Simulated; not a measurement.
MoO2(OtBu)2 (C₈H₁₈MoO₄) was relaxed with PBE-D4 (def2-SVP) in these states: charge +1 doublet, charge -1 doublet, neutral singlet. The geometries follow in no particular order.

In the def2 sets Mo takes a core potential; there is no spin–orbit coupling.

A:

```xyz
31

Mo    0.060   -1.265    0.186
O     1.079   -2.343   -0.631
O    -0.866   -2.158    1.288
O    -1.039   -0.379   -1.091
C    -2.396   -0.191   -1.469
C    -3.342   -0.407   -0.296
C    -2.486    1.216   -2.098
C    -2.643   -1.261   -2.604
H    -4.391   -0.274   -0.623
H    -3.244   -1.427    0.130
H    -3.136    0.329    0.509
H    -2.267    1.977   -1.321
H    -3.511    1.374   -2.483
H    -1.767    1.333   -2.930
H    -2.544   -2.277   -2.175
H    -1.921   -1.124   -3.429
H    -3.675   -1.104   -2.974
O     1.054    0.045    1.147
C     2.382    0.459    1.429
C     3.359   -0.003    0.357
C     2.334    1.991    1.619
C     2.715   -0.204    2.826
H     4.387    0.319    0.614
H     3.364   -1.107    0.251
H     3.095    0.440   -0.626
H     2.061    2.468    0.656
H     3.334    2.348    1.932
H     1.592    2.279    2.388
H     2.714   -1.306    2.716
H     1.975    0.105    3.587
H     3.725    0.148    3.115
```

B:

Cartesian coordinates in Å:
```
Mo -1.135 -0.132 -0.007
O -2.293 0.659 1.020
O -1.824 -1.236 -1.161
O 0.408 -0.890 0.974
C 0.422 -2.070 1.753
C 0.293 -3.299 0.830
C 1.781 -2.094 2.479
C -0.721 -2.065 2.789
H 0.305 -4.254 1.399
H -0.652 -3.234 0.252
H 1.130 -3.309 0.102
H 2.602 -2.064 1.734
H 1.900 -3.003 3.107
H 1.876 -1.197 3.124
H -1.704 -2.016 2.276
H -0.640 -1.168 3.436
H -0.700 -2.973 3.429
O 0.206 1.104 -0.785
C -0.032 2.151 -1.706
C -0.978 3.201 -1.090
C 1.340 2.788 -1.997
C -0.637 1.594 -3.010
H -1.172 4.046 -1.786
H -1.944 2.727 -0.821
H -0.536 3.603 -0.156
H 1.785 3.161 -1.052
H 1.263 3.632 -2.715
H 2.025 2.023 -2.414
H -1.603 1.091 -2.795
H 0.043 0.832 -3.444
H -0.807 2.392 -3.764
```

C:

```xyz
31

Mo   -0.562    0.513   -0.306
O    -2.260    0.467   -0.486
O    -0.055    2.026   -0.916
O     0.241   -0.875   -1.259
C     0.527   -1.245   -2.631
C     1.519   -0.228   -3.204
C     1.136   -2.649   -2.563
C    -0.793   -1.246   -3.413
H     1.764   -0.473   -4.257
H     1.093    0.795   -3.176
H     2.459   -0.229   -2.617
H     2.056   -2.641   -1.945
H     1.398   -3.008   -3.579
H     0.418   -3.362   -2.112
H    -1.238   -0.231   -3.438
H    -1.523   -1.933   -2.943
H    -0.625   -1.574   -4.459
O    -0.096    0.341    1.492
C    -0.344    0.984    2.767
C    -1.850    0.937    3.045
C     0.442    0.168    3.800
C     0.171    2.425    2.684
H    -2.079    1.401    4.025
H    -2.414    1.485    2.262
H    -2.211   -0.110    3.059
H     0.088   -0.882    3.813
H     0.310    0.597    4.813
H     1.522    0.170    3.554
H    -0.368    2.992    1.897
H     1.252    2.439    2.440
H     0.022    2.947    3.650
```

Question: Judge from the bond lengths which geometry belongs to which state (an estimate).

Answer: A is the charge +1 doublet (Mo1–O18 1.905 Å, Mo1–O4 1.903 Å, C19–C22 1.582 Å); B is the charge -1 doublet (Mo1–O18 1.983 Å, Mo1–O4 1.979 Å, C19–C22 1.542 Å); C is the neutral singlet (Mo1–O18 1.865 Å, Mo1–O4 1.866 Å, C19–C22 1.533 Å).

At PBE-D4/def2-SVP the highest occupied level of the relaxed charge -1 doublet lies above zero (up to 1.17 eV). By energy differences its removal costs 0.68 eV (each at its own geometry, to the charge 0 singlet, at PBE-D4/def2-SVP); self-interaction error and the lack of diffuse functions both raise the level.

Run times: 3 timed runs behind this (PBE-D4/def2-SVP relaxation; inputs of 31 atoms) took 73 s to 4.9 min of wall time each, on 4 threads of Arm Neoverse V1. Launch command: `dft run in.yaml --threads 4 --pin off --events-out ev --progress --plain --max-ram 6963MiB`. The hosts were shared, so the times are rough. The program was a development build.
